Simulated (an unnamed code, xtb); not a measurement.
## C3H9OV: which of two structures lies lower

Structure I is a singlet given by its coordinates and structure II is a triplet given by its coordinates. Both are isolated molecules in the gas phase, relaxed with PBE0-D4/def2-SVP.

I (Å):

```xyz
14

C    -2.5941    2.5272   -0.0385
C    -0.9680   -0.3498    0.1945
C     0.3429    2.1592   -1.5265
O    -0.0974    2.1391    1.2976
V    -0.8056    1.6357    0.0242
H    -3.1194    2.1752   -0.9435
H    -3.1717    2.2656    0.8628
H    -2.4619    3.6206   -0.0765
H    -1.5608   -0.5976    1.0899
H    -1.4700   -0.7303   -0.7121
H     0.0341   -0.7978    0.2911
H    -0.1485    1.8060   -2.4498
H     0.4562    3.2551   -1.5511
H     1.3379    1.6967   -1.4242
```

Close contacts (Å): C1–V5 2.00, C2–V5 2.00, C3–V5 2.00, O4–V5 1.54, C1–H6 1.10, C1–H7 1.10, C1–H8 1.10, C2–H9 1.10, C2–H10 1.10, C2–H11 1.10, C3–H12 1.10, C3–H13 1.10, C3–H14 1.10, V5–H6 2.57, V5–H7 2.59, V5–H8 2.59, V5–H9 2.59, V5–H10 2.57.

II (Å):

```yaml
atoms:
  - { symbol: C, position_ang: [-1.9781, 1.9112, -0.1877] }
  - { symbol: C, position_ang: [1.6842, -0.2533, 1.4898] }
  - { symbol: C, position_ang: [0.4434, -1.8104, -1.2819] }
  - { symbol: O, position_ang: [-0.9917, 0.9490, -0.0888] }
  - { symbol: V, position_ang: [0.2546, -0.2552, 0.0298] }
  - { symbol: H, position_ang: [-2.8793, 1.6048, 0.3719] }
  - { symbol: H, position_ang: [-1.6344, 2.8762, 0.2252] }
  - { symbol: H, position_ang: [-2.2713, 2.0724, -1.2402] }
  - { symbol: H, position_ang: [1.5754, 0.5970, 2.1840] }
  - { symbol: H, position_ang: [1.6249, -1.1893, 2.0759] }
  - { symbol: H, position_ang: [2.6880, -0.1981, 1.0287] }
  - { symbol: H, position_ang: [0.3653, -2.7713, -0.7399] }
  - { symbol: H, position_ang: [1.4355, -1.7690, -1.7693] }
  - { symbol: H, position_ang: [-0.3293, -1.7933, -2.0689] }
```

Close contacts (Å): C1–O4 1.38, C2–V5 2.04, C3–V5 2.04, O4–V5 1.74, C1–H6 1.10, C1–H7 1.10, C1–H8 1.10, C2–H9 1.10, C2–H10 1.11, C2–H11 1.11, C3–H12 1.11, C3–H13 1.11, C3–H14 1.10, V5–H9 2.67, V5–H10 2.63, V5–H11 2.63, V5–H12 2.63, V5–H13 2.63.

Question: Which of the two would you expect CCSD(T)/def2-SVP electronic energies to favour?

Answer: Structure I; the calculation gives E(II) − E(I) = +17.8 kcal/mol.

How the difference moves with the method:

| level | geometry | E(II) − E(I) (kcal/mol) | departure from the last row (kcal/mol) | job, with rough time for the two |
| --- | --- | --- | --- | --- |
| PBE0-D4/def2-SVP | PBE0-D4/def2-SVP | +8.0 | −9.8 | optimisation, 7.4 min |
| HF/def2-SVP | PBE0-D4/def2-SVP | −88.0 | −105.8 | part of the CCSD(T) run |
| MP2/def2-SVP | PBE0-D4/def2-SVP | +56.0 | +38.2 | part of the CCSD(T) run |
| CCSD(T)/def2-SVP | PBE0-D4/def2-SVP | +17.8 |  | single point, 7.9 min |

HF/def2-SVP puts the two in the other order. The largest departure from CCSD(T)/def2-SVP is that of HF/def2-SVP, 105.8 kcal/mol. No reliable frequencies are at hand for II, so it isn't confirmed as a minimum. Levels run at GFN2-xTB geometries aren't shown. The triplet state of II needn't be its ground state.

The T1 diagnostic of structure I is large, so the coupled-cluster value is less sure. Open shells are spin-unrestricted. The correlated steps freeze 9 core orbitals. Run with the unnamed code, xtb 6.7.1; the last row on 2 threads of Intel(R) Xeon(R) Processor @ 2.50GHz (Skylake/Cascade Lake) on a shared host.

Wall-clock times with 14 atoms in the input: unnamed code (9 runs), 1.1 s to 6.5 min each. They ran on 2 threads of Intel Xeon at 2.5 GHz (Skylake/Cascade Lake). The times give a sense of scale. The machines were shared with other jobs. The unnamed code was a development build.
